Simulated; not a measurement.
Problem. Ionisation ladder of plutonium, from Pu44+ to Pu65+. Each ion is in the ground configuration listed by NIST, and IE = E(next ion) - E(this ion). Calculated with a radial shooting solver on a logarithmic mesh with Libxc functionals: scalar-relativistic Kohn-Sham, exchange-only LDA, spin-polarised, spherical densities, point nucleus; open shells are filled with parallel spins first (spin-orbit coupling, left out, can overturn this in heavy ions).

| species | configuration | IE, Delta-SCF (eV) | -e(HOMO) (eV) | HOMO | <r> HOMO (bohr) |
|---|---|---|---|---|---|
| Pu44+ | [Kr] 4d10 4f4 | 2159.0 | 2121.9 | 4f up | 0.294 |
| Pu45+ | [Kr] 4d10 4f3 | 2235.1 | 2197.7 | 4f up | 0.292 |
| Pu46+ | [Kr] 4d10 4f2 | 2312.2 | 2274.4 | 4f up | 0.289 |
| Pu47+ | [Kr] 4d10 4f1 | 2390.1 | 2351.9 | 4f up | 0.287 |
| Pu48+ | [Kr] 4d10 | 2797.9 | 2763.9 | 4d | 0.309 |
| Pu49+ | [Kr] 4d9 | 2870.8 | 2836.5 | 4d down | 0.307 |
| Pu50+ | [Kr] 4d8 | 2944.0 | 2909.6 | 4d down | 0.305 |
| Pu51+ | [Kr] 4d7 | ? | 2983.0 | 4d down | 0.303 |
| Pu52+ | [Kr] 4d6 | 3091.3 | 3056.6 | 4d down | 0.302 |
| Pu53+ | [Kr] 4d5 | 3184.3 | 3148.7 | 4d up | 0.300 |
| Pu54+ | [Kr] 4d4 | 3260.4 | 3224.5 | 4d up | 0.298 |
| Pu55+ | [Kr] 4d3 | ? | 3300.8 | 4d up | 0.297 |
| Pu56+ | [Kr] 4d2 | 3413.6 | 3377.4 | 4d up | 0.295 |
| Pu57+ | [Kr] 4d1 | 3490.6 | 3454.3 | 4d up | 0.294 |
| Pu58+ | [Kr] | ? | 3892.6 | 4p | 0.295 |
| Pu59+ | [Ar] 3d10 4s2 4p5 | 4003.0 | 3968.4 | 4p down | 0.294 |
| Pu60+ | [Ar] 3d10 4s2 4p4 | 4077.6 | 4043.6 | 4p down | 0.293 |
| Pu61+ | [Ar] 3d10 4s2 4p3 | 4173.2 | 4137.5 | 4p up | 0.292 |
| Pu62+ | [Ar] 3d10 4s2 4p2 | 4250.3 | 4214.8 | 4p up | 0.291 |
| Pu63+ | [Ar] 3d10 4s2 4p1 | ? | 4291.5 | 4p up | 0.289 |
| Pu64+ | [Ar] 3d10 4s2 | 4831.0 | 4796.1 | 4s | 0.276 |
| Pu65+ | [Ar] 3d10 4s1 | 4919.0 | 4883.8 | 4s up | 0.275 |

Estimate the withheld Delta-SCF values.

Solution. Pu51+: 3017.5 eV (NIST 2997); Pu55+: 3336.8 eV (NIST 3366); Pu58+: 3927.4 eV (NIST 3836); Pu63+: 4326.3 eV (NIST 4585).

Timing: 23 timed runs behind this took 0.14 to 0.25 s of wall time each (median 0.21 s), on one thread (processor not recorded).
